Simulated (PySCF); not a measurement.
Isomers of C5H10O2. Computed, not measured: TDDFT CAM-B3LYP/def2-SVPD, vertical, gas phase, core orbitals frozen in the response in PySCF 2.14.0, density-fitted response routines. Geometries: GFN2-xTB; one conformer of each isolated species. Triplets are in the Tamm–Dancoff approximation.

A. `CCCCC(=O)O`
B. `COCOC1CC1`
C. `COC(=O)C(C)C`
D. `COCCCC=O`

Lowest singlet levels (six at most, fewer where fewer were computed) with oscillator strengths:

1. 5.96 eV (f 0.000); 7.57 eV (f 0.061); 8.43 eV (f 0.027); 8.45 eV (f 0.004); 8.83 eV (f 0.111); 8.98 eV (f 0.001 summed over 2 states) [of 8 roots; the last level is left out, as the window may have cut its degenerate partner]; T1 5.45 eV
2. 5.98 eV (f 0.002); 7.78 eV (f 0.010); 8.27 eV (f 0.106); 8.43 eV (f 0.018); 8.71 eV (f 0.011); 8.82 eV (f 0.013); T1 5.47 eV
3. 4.39 eV (f 0.000); 7.02 eV (f 0.001); 7.16 eV (f 0.008); 7.31 eV (f 0.038); 8.02 eV (f 0.048); 8.06 eV (f 0.040); T1 3.80 eV
4. 7.60 eV (f 0.010); 7.77 eV (f 0.006); 7.94 eV (f 0.010); 8.15 eV (f 0.018); 8.24 eV (f 0.024); 8.33 eV (f 0.008); T1 7.47 eV

Question: Match each spectrum to its molecule.

Answer: 1 = A, 2 = C, 3 = D, 4 = B.
- A: S1 at 5.96 eV, HOMO→LUMO+1 (92%); S1 has the pattern of n→π* at C=O; HOMO -9.67 and LUMO 1.05 eV.
- B: S1 at 7.60 eV, HOMO→LUMO (75%); Löwdin shares by element: HOMO carbon 45% or more, oxygen 36% or more (atoms not listed hold the other 18%); LUMO carbon 30% or more, oxygen 7% or more, hydrogen 6% or more (atoms not listed hold the other 57%); HOMO -8.97 and LUMO 1.44 eV.
- C: S1 at 5.98 eV, HOMO→LUMO+1 (84%); S1 has the pattern of n→π* at C=O; HOMO -9.46 and LUMO 1.19 eV.
- D: S1 at 4.39 eV, HOMO→LUMO (58%), HOMO-1→LUMO (40%); Löwdin shares by element: HOMO oxygen 57%, carbon 15% or more (atoms not listed hold the other 28%); LUMO carbon 50% or more, oxygen 35% or more, hydrogen 7% or more; HOMO -8.83 and LUMO 0.54 eV.
A and C have S1 within 0.02 eV of each other; their strongest listed levels stand at 8.83 eV (f 0.111) and 8.27 eV (f 0.106).

Timing: 4 timed runs behind this (TDDFT CAM-B3LYP/def2-SVPD; inputs of 17 atoms) needed 57 to 88 s of wall time each, on one thread of Intel Xeon Platinum 8259CL (where recorded). Some hosts were shared with other jobs.
